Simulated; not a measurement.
Reactions of `FB[SiH3]`.

Isolated molecules relaxed with PBE0-D4/def2-TZVP; ΔE leaves out vibrations. CCSD(T)/CBS is the MP2 limit (def2-TZVPP, def2-QZVPP) plus CCSD(T) − MP2 in def2-TZVPP, frozen cores. This one scheme is used for every species. DFT in def2-TZVPP. For Se outer-core shells are correlated without core-valence functions, which leaves a few kJ/mol of doubt a bond. Scalar relativity is left out up to krypton. Each species was taken in one conformer, which may not be the lowest.

| reaction | PBE-D4 (kcal/mol) | r2SCAN-D4 (kcal/mol) | HF/CBS(def2) (kcal/mol) |
| --- | --- | --- | --- |
| `FB[SiH3]` + `F[CH]1[CH2][AlH]1` → `F[CH]1[CH2][Al]1[SiH3]` + `BF` | -11.2 | -11.0 | -10.1 |
| `FB[SiH3]` + `[SiH3]OCS` → `FB[SiH2]S` + `CO[SiH3]` | -23.4 | -24.5 | -24.4 |
| `FB[SiH3]` + `N[SiH3]` → `[SiH3]BN[SiH3]` + H–F | -1.8 | 0.1 | 5.8 |
| `FB[SiH3]` + `N[SiH2][SiH3]` → `N[SiH]([SiH3])BF` + SiH₄ | -1.6 | -1.5 | 0.4 |
| `FB[SiH3]` + CH₃SH → `[SiH3]CS` + `BF` | -2.7 | -4.0 | -5.1 |
| `FB[SiH3]` + `C#C[SeH]` → `C#C[Se]BF` + SiH₄ | -23.5 | -25.0 | -23.4 |
| `FB[SiH3]` + `C#[C][Al]([CH3])[F]` → `CB(F)[SiH3]` + `C#[C][AlH][F]` | -2.6 | -2.5 | -2.4 |
| `FB[SiH3]` + silanol → `[SiH3]BO[SiH3]` + H–F | 0.2 | 1.1 | 2.5 |

Task: Give the CCSD(T)/CBS values in the same order. (Estimate.)

Result: Computed: -10.8, -24.1, -1.9, -0.9, -5.5, -24.6, -1.9, -0.9 kcal/mol.

Largest T1 diagnostic: 0.014, for `FB[SiH3]`.

Wall-clock times of runs on species here (2 to 12 atoms): PBE-D4/def2-TZVPP single point (22 runs), 0.2 to 6 s each; PBE0-D4/def2-TZVP vibrational analysis (18 runs), 1.2 s to 3.1 min each. They ran on 2 to 4 threads of various AMD EPYC, Arm Neoverse and Intel Xeon processors (where recorded). Some hosts were shared, so the times are rough. The program was a development build.
